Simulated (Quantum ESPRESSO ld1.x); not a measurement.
Q: The aim is neutral einsteinium in [Rn] 5f11 7s2. What will ld1.x (Quantum ESPRESSO 7.5) do with this input?

```
 &input
    zed=99.0,
    iswitch=1,
    rel=1,
    lsd=1,
    dft='PZ',
    config='[Rn] 5f11 7s2',
    dx=0.2,
    prefix='ld1',
    max_out_wfc=37,
    file_charge='ld1.rho',
 /
```

A: Inaccurate. The radial step is too large to integrate the orbitals; the run ends without a warning, but the energy is off by +0.1186 hartree against the default mesh.

Output (excerpt):

```
     Program LD1 v.7.5 starts

     --------------------------- All-electron run ----------------------------

     scalar relativistic calculation

     atomic number is 99.00
     dft =PZ   lsd =1 sic =0 latt =0  beta=0.20 tr2=1.0E-14
     Exchange-correlation= PZ
                           (   1   1   0   0   0   0   0)
     mesh =  87 r(mesh) =  99.97100 a.u. xmin = -8.00 dx = 0.20000
     1 Ry =  13.60569312 eV, c = 137.03599908

     n l     nl                  e(Ry)          e(Ha)          e(eV)
     1 0     1S 1( 1.00)    -10238.6922     -5119.3461   -139304.5040
     2 0     2S 1( 1.00)     -1971.1454      -985.5727    -26818.7998
     2 1     2P 1( 3.00)     -1588.7433      -794.3717    -21615.9542
     3 0     3S 1( 1.00)      -509.7003      -254.8501     -6934.8254
     3 1     3P 1( 3.00)      -405.1842      -202.5921     -5512.8118
     4 0     4S 1( 1.00)      -135.3545       -67.6773     -1841.5919
     4 1     4P 1( 3.00)      -101.3363       -50.6681     -1378.7504
     3 2     3D 1( 5.00)      -325.5644      -162.7822     -4429.5291
     5 0     5S 1( 1.00)       -31.1726       -15.5863      -424.1251
     5 1     5P 1( 3.00)       -20.1851       -10.0925      -274.6319
     4 2     4D 1( 5.00)       -70.8641       -35.4321      -964.1554
     6 0     6S 1( 1.00)        -4.4115        -2.2058       -60.0222
     5 2     5D 1( 5.00)        -9.7439        -4.8720      -132.5726
     4 3     4F 1( 7.00)       -39.9443       -19.9722      -543.4704
     6 1     6P 1( 3.00)        -1.8702        -0.9351       -25.4455
     5 3     5F 1( 7.00)        -0.3703        -0.1851        -5.0379
     7 0     7S 1( 1.00)        -0.3187        -0.1593        -4.3360
     1 0     1S 2( 1.00)    -10238.6922     -5119.3461   -139304.5047
     2 0     2S 2( 1.00)     -1971.1436      -985.5718    -26818.7748
     2 1     2P 2( 3.00)     -1588.7415      -794.3708    -21615.9297
     3 0     3S 2( 1.00)      -509.6724      -254.8362     -6934.4463
     3 1     3P 2( 3.00)      -405.1549      -202.5775     -5512.4138
     4 0     4S 2( 1.00)      -135.3333       -67.6666     -1841.3033
     4 1     4P 2( 3.00)      -101.3165       -50.6583     -1378.4814
     3 2     3D 2( 5.00)      -325.5404      -162.7702     -4429.2028
     5 0     5S 2( 1.00)       -31.0868       -15.5434      -422.9575
     5 1     5P 2( 3.00)       -20.0789       -10.0395      -273.1877
     4 2     4D 2( 5.00)       -70.8423       -35.4211      -963.8584
     6 0     6S 2( 1.00)        -4.3066        -2.1533       -58.5939
     5 2     5D 2( 5.00)        -9.6237        -4.8118      -130.9368
     4 3     4F 2( 7.00)       -39.9144       -19.9572      -543.0634
     6 1     6P 2( 3.00)        -1.7967        -0.8984       -24.4454
     5 3     5F 2( 4.00)        -0.2590        -0.1295        -3.5235
     7 0     7S 2( 1.00)        -0.3089        -0.1545        -4.2034

     final scf error:  1.0E-15 reached in  34 iterations

     Etot =  -67629.146076 Ry,  -33814.573038 Ha, -920141.407685 eV
     Total magnetization:    3.00 Bohr mag.

     Ekin =   82320.156337 Ry,   41160.078169 Ha, 1120022.784959 eV
     Encl = -173767.132212 Ry,  -86883.566106 Ha,-2364222.275744 eV
     Eh   =   24864.739761 Ry,   12432.369881 Ha,  338302.018772 eV
     Exc  =   -1046.909962 Ry,    -523.454981 Ha,  -14243.935673 eV
```

Run on one thread of a shared host, so times are rough (Intel(R) Xeon(R) Processor @ 2.60GHz): 0.49 s of CPU time, 0.51 s wall, 34 iterations on 87 mesh points.
